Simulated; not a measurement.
Reactions of C2H8BN, SMILES `CBCN`.

Isolated molecules relaxed with PBE0-D4/def2-TZVP; ΔE leaves out vibrations. CCSD(T)/CBS adds triple-zeta CCSD(T) − MP2 to the extrapolated MP2 energy (def2 sets, frozen cores). This one scheme is used for every species. Elements past krypton have def2 core potentials. For Br, In, Se outer-core shells are correlated without core-valence functions, which leaves a few kJ/mol of doubt a bond. Scalar relativity is left out up to krypton. One conformer a species, not always the lowest. Close contacts that the SMILES don't draw, and that count in the energies: Br···B 2.47 Å in `CBCBr`.

**Question.** Order these by ΔE at CCSD(T)/CBS, lowest first. (Estimate.)
A. `CBCN` + `O[SiH](O)F` → `CBO[SiH](O)F` + CH₃NH₂
B. `CBCN` + `CC(C)CCl` → `CB(Cl)CN` + `CC(C)C`
C. `CBCN` + `BCN=C` → `C=NBC` + `BCCN`
D. `CBCN` + HBr → `CBCBr` + NH₃
E. `CBCN` + `CN(C)[Si]N` → `NBCN` + `C[Si]N(C)C`
F. `CBCN` + `FB[O][InH2]` → `CBBF` + `NC[O][InH2]`
G. `CBCN` + `C=CC=[Se]` → `CBC=[Se]` + `C=CCN`

**Answer.** B (-1.68 eV), A (-1.41 eV), C (-1.31 eV), D (-0.47 eV), E (-0.33 eV), G (+0.05 eV), F (+2.72 eV).

Largest T1 diagnostic: 0.018, for `CBC=[Se]`.

Wall-clock times of runs on species here (2 to 14 atoms): PBE0-D4/def2-TZVP relaxation (22 runs), 2.4 to 84 s each; PBE0-D4/def2-TZVP vibrational analysis (18 runs), 3.5 s to 5 min each. They ran on 2 to 4 threads of various AMD EPYC, Arm Neoverse and Intel Xeon processors (where recorded). Some hosts were shared with other jobs. The program was a development build.
